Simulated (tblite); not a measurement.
Compound: C6H8S.
Atom-mapped SMILES: `[CH:1]#[C:2][C@@H:3]1[CH2:4][CH2:5][S:6][CH2:7]1` (hydrogens: H8 on C1; H9 on C3; H10, H11 on C4; H12, H13 on C5; H14, H15 on C7)

Computed with GFN2-xTB (tblite), gas phase: Langevin dynamics at 600 K from the optimised GFN2-xTB geometry, time step 0.5 fs, friction 0.01 fs⁻¹, 2000 steps. Over the second half of the run the saved frames average 644 K.

The optimised geometry, where the run starts:
```
atom  x, y, z in Å
C1      2.792    0.234   -1.143
C2      1.766    0.189   -0.529
C3      0.507    0.140    0.185
C4     -0.390   -1.012   -0.282
C5     -1.729   -0.808    0.405
S6     -2.023    1.003    0.447
C7     -0.312    1.408   -0.052
H8      3.701    0.269   -1.665
H9      0.706    0.030    1.258
H10     0.038   -1.983   -0.029
H11    -0.507   -0.958   -1.367
H12    -1.714   -1.164    1.436
H13    -2.556   -1.276   -0.125
H14     0.034    2.255    0.537
H15    -0.317    1.680   -1.109
```

t = 25 fs, T = 445 K, E(pot) 0.502 eV above the start
```
atom  x, y, z in Å  |  force x, y, z in eV/Å
C1      2.849    0.207   -1.137    0.327  -0.280  -0.109
C2      1.774    0.150   -0.606   -0.992   0.184   1.014
C3      0.470    0.195    0.157    0.714   0.307  -3.038
C4     -0.424   -0.999   -0.256   -0.271  -0.288  -0.455
C5     -1.833   -0.835    0.390    1.253   1.216  -2.086
S6     -1.995    1.014    0.513   -0.011   0.437   0.093
C7     -0.299    1.502   -0.143   -0.631  -1.548   0.933
H8      3.813    0.121   -1.599   -0.797   0.170   0.267
H9      0.612    0.099    1.181    0.661   0.032   1.934
H10     0.044   -1.926    0.119   -0.165   0.244  -0.325
H11    -0.520   -1.063   -1.381    0.132   0.117   1.134
H12    -1.894   -1.252    1.352   -0.112  -0.407   1.111
H13    -2.606   -1.225   -0.286    0.131   0.201   0.378
H14     0.075    2.451    0.227   -0.061  -0.367   0.729
H15    -0.426    1.643   -1.175   -0.180  -0.017  -1.581
```

t = 150 fs, T = 355 K, E(pot) 1.002 eV above the start
```
atom  x, y, z in Å  |  force x, y, z in eV/Å
C1      2.625    0.311   -1.038   -1.780   0.173   0.450
C2      1.451    0.242   -0.757    0.895   0.165  -0.166
C3      0.193    0.126   -0.058   -0.507   1.458   1.513
C4     -0.955   -0.718   -0.651    2.901  -1.091  -1.491
C5     -2.043   -0.773    0.355   -0.395  -0.559  -0.324
S6     -2.161    0.968    0.774   -1.288   1.094   1.153
C7     -0.591    1.474    0.084    1.344   0.364  -0.574
H8      3.581    0.628   -1.261    0.730  -0.108  -0.429
H9      0.522   -0.175    0.976   -0.646  -0.202  -0.591
H10    -0.329   -1.631   -0.870   -1.627  -0.037  -0.170
H11    -1.207   -0.176   -1.594   -0.228  -0.869   0.478
H12    -1.748   -1.337    1.199    0.842  -0.410   1.292
H13    -3.015   -1.257    0.158    0.240   0.780  -0.889
H14    -0.124    2.360    0.608   -0.474  -1.270  -0.203
H15    -0.785    1.770   -0.948   -0.006   0.512  -0.050
```

t = 175 fs, T = 391 K, E(pot) 1.005 eV above the start
```
atom  x, y, z in Å  |  force x, y, z in eV/Å
C1      2.517    0.268   -1.246   -1.231  -0.386   1.234
C2      1.547    0.282   -0.499    1.169  -0.669  -2.617
C3      0.181    0.106   -0.042   -0.578   1.524   0.071
C4     -0.868   -0.787   -0.815    1.012   0.943   0.942
C5     -1.987   -0.758    0.233   -0.574  -0.025  -0.524
S6     -2.167    1.000    0.876    0.673  -0.520  -0.732
C7     -0.532    1.496    0.154    0.883  -1.294   1.458
H8      3.448    0.091   -1.741   -0.473   0.459   0.438
H9      0.272   -0.110    1.031   -0.111  -1.191  -0.252
H10    -0.427   -1.764   -1.047   -0.404   0.070   0.327
H11    -1.143   -0.305   -1.787    0.095  -0.244   0.937
H12    -1.898   -1.417    1.071    1.327  -0.158   0.884
H13    -2.939   -1.156   -0.076   -0.728   0.650  -1.108
H14     0.150    1.945    0.904   -0.921   0.537  -0.204
H15    -0.657    2.137   -0.679   -0.140   0.304  -0.854
```

t = 575 fs, T = 546 K, E(pot) 0.751 eV above the start
```
atom  x, y, z in Å  |  force x, y, z in eV/Å
C1      1.068    1.814   -1.806   -1.095  -2.183   2.115
C2      0.654    1.004   -0.991    1.156   2.273  -2.861
C3      0.221   -0.043   -0.130   -0.600  -0.224  -0.503
C4     -0.990   -0.801   -0.680   -1.742   1.655  -1.130
C5     -1.823   -1.359    0.476    0.285   0.092  -0.572
S6     -1.915    0.133    1.567    0.522  -0.881   0.007
C7     -0.147    0.552    1.191   -1.185   1.893   0.597
H8      1.433    2.486   -2.496    0.217   0.601  -0.413
H9      1.057   -0.705   -0.083    0.659  -0.803   0.490
H10    -0.697   -1.593   -1.346    0.073  -0.191  -0.460
H11    -1.663   -0.006   -1.277    1.306  -1.658   1.037
H12    -1.203   -2.235    0.897   -1.524   1.163  -0.106
H13    -2.878   -1.554    0.099    1.410  -0.308   0.854
H14     0.489    0.162    1.969    0.051   0.339   0.466
H15    -0.189    1.709    1.116    0.468  -1.768   0.479
```

t = 625 fs, T = 654 K, E(pot) 0.818 eV above the start
```
atom  x, y, z in Å  |  force x, y, z in eV/Å
C1      1.076    2.140   -1.823    0.396   1.976  -1.710
C2      0.800    1.301   -1.036   -0.702  -2.342   0.564
C3      0.304    0.059   -0.370    2.054   3.341   1.746
C4     -0.906   -0.413   -0.994   -1.234  -2.169  -0.618
C5     -1.808   -0.949    0.087   -0.631   0.703   0.479
S6     -1.796    0.187    1.532    1.608  -0.244  -0.571
C7     -0.025    0.570    1.097    0.354  -2.582  -0.330
H8      1.254    2.959   -2.502    0.031  -0.640   0.790
H9      1.137   -0.605   -0.313    0.392  -0.837  -0.019
H10    -0.757   -1.227   -1.737    0.035   0.556   0.231
H11    -1.405    0.400   -1.431   -0.712   1.094  -0.950
H12    -1.557   -1.923    0.421    0.237  -0.891   0.291
H13    -2.818   -0.871   -0.223   -1.104  -0.531  -0.439
H14     0.764    0.125    1.733   -0.889   0.099   0.289
H15     0.056    1.590    1.125    0.166   2.468   0.247
```

t = 725 fs, T = 697 K, E(pot) 1.006 eV above the start
```
atom  x, y, z in Å  |  force x, y, z in eV/Å
C1      1.635    2.149   -1.175    2.002   2.455  -0.398
C2      0.956    1.198   -1.071   -2.478  -3.578   0.321
C3      0.091    0.033   -0.712    2.994  -1.301   0.813
C4     -1.304    0.003   -1.242   -0.216   1.272  -0.690
C5     -2.188   -0.652   -0.213    1.134  -1.090   0.941
S6     -1.548    0.067    1.460   -1.672  -1.347  -1.332
C7      0.119    0.007    0.849    1.190  -0.565   0.857
H8      2.323    2.944   -1.312   -0.360  -0.198  -0.001
H9      0.587   -0.993   -0.981   -0.304   1.748   0.009
H10    -1.362   -0.614   -2.132    0.068   0.085  -0.402
H11    -1.524    1.077   -1.549   -0.523  -1.210   0.624
H12    -2.062   -1.808   -0.234    0.164   1.774   0.351
H13    -3.207   -0.484   -0.429   -1.083   0.497   0.361
H14     0.813   -0.796    1.353   -1.523   0.742  -1.171
H15     0.495    0.907    1.305    0.606   0.715  -0.283
```

t = 750 fs, T = 680 K, E(pot) 1.154 eV above the start
```
atom  x, y, z in Å  |  force x, y, z in eV/Å
C1      1.602    2.067   -0.951    0.013   1.287  -0.639
C2      0.903    1.103   -1.009    0.133  -0.882   0.105
C3      0.280   -0.150   -0.703   -1.076   0.227   2.583
C4     -1.202   -0.073   -1.135   -0.071   0.361  -1.795
C5     -2.140   -0.729   -0.090    0.877   1.452  -1.461
S6     -1.514    0.000    1.369    0.427   0.216   2.017
C7      0.222   -0.213    0.913    0.333  -1.501   0.097
H8      1.831    3.045   -1.253    0.488   0.104   0.239
H9      0.791   -0.974   -1.119    0.640  -0.992  -0.226
H10    -1.441   -0.606   -2.083    0.621   0.287   0.213
H11    -1.206    1.031   -1.395   -1.486  -0.990   0.706
H12    -2.123   -1.781   -0.289    0.316  -0.789   0.654
H13    -3.154   -0.405   -0.085   -0.867   0.336  -0.598
H14     0.507   -1.203    1.385   -0.169   0.519  -1.087
H15     0.824    0.475    1.518   -0.178   0.366  -0.808
```

t = 775 fs, T = 772 K, E(pot) 1.116 eV above the start
```
atom  x, y, z in Å  |  force x, y, z in eV/Å
C1      1.484    2.080   -0.795    0.670  -1.087   0.495
C2      1.102    0.926   -0.725    0.911   3.860  -0.237
C3      0.314   -0.218   -0.607   -0.359  -2.369   0.808
C4     -1.084   -0.169   -1.297   -0.005   1.209   0.187
C5     -2.088   -0.688   -0.234   -0.783   2.676   0.381
S6     -1.453   -0.063    1.425   -0.122  -0.610  -1.077
C7      0.216   -0.609    0.910   -0.285   3.002   0.656
H8      2.187    2.892   -0.686   -0.812  -0.550  -0.354
H9      0.887   -0.998   -1.060    0.502  -1.037  -0.461
H10    -1.183   -0.646   -2.297    0.325  -0.520   0.994
H11    -1.099    0.909   -1.611   -1.077  -0.515   0.801
H12    -2.142   -1.733   -0.179    0.259  -1.401  -0.041
H13    -3.159   -0.314   -0.229    1.252  -0.123  -0.567
H14     0.327   -1.591    1.159   -0.147  -3.041  -0.169
H15     0.907   -0.169    1.692   -0.329   0.508  -1.417
```

t = 925 fs
```
atom  x, y, z in Å
C1      2.213    1.791    0.112
C2      1.504    0.873   -0.249
C3      0.549   -0.207   -0.645
C4     -0.828    0.310   -1.107
C5     -2.011   -0.068   -0.226
S6     -1.378   -0.695    1.317
C7      0.224   -1.001    0.658
H8      2.964    2.500    0.457
H9      0.784   -0.804   -1.464
H10    -0.900   -0.046   -2.127
H11    -0.740    1.400   -1.302
H12    -2.333   -0.941   -0.729
H13    -2.716    0.722   -0.251
H14     0.499   -2.081    0.552
H15     0.784   -0.618    1.532
```

Problem. Estimate the potential energy and the forces of this last frame.

Solution. 1.176 eV above the start.

```
atom  Fx (eV/Å)  Fy (eV/Å)  Fz (eV/Å)
  C1     -0.186     -0.896     -0.213
  C2      0.371      0.462     -0.223
  C3     -1.070      1.566      2.854
  C4      0.947      2.235     -1.016
  C5      1.390     -0.421     -1.505
  S6     -1.334      0.341      0.884
  C7      2.272     -0.658      0.305
  H8     -1.047     -0.785     -0.445
  H9      1.663     -1.147     -0.734
 H10     -0.800     -0.441     -0.237
 H11     -0.226     -0.121      0.679
 H12     -1.373     -0.931     -0.384
 H13     -0.736      0.427      0.643
 H14     -0.562      0.642      0.002
 H15      0.691     -0.272     -0.609
```

The bond farthest from its length at the start is S6–C7 (1.759 against 1.828 Å), and half the difference of its two atoms' forces along it is +1.84 eV/Å (positive lengthens). The largest atomic force is 3.43 eV/Å.

What follows is the cost of the whole dynamics run. On one thread, Arm Neoverse V2 (aarch64), no GPU, shared host with 32 logical CPUs at a one-minute load of 17, this took 9.0 s and 0.18 GiB of memory at its peak.
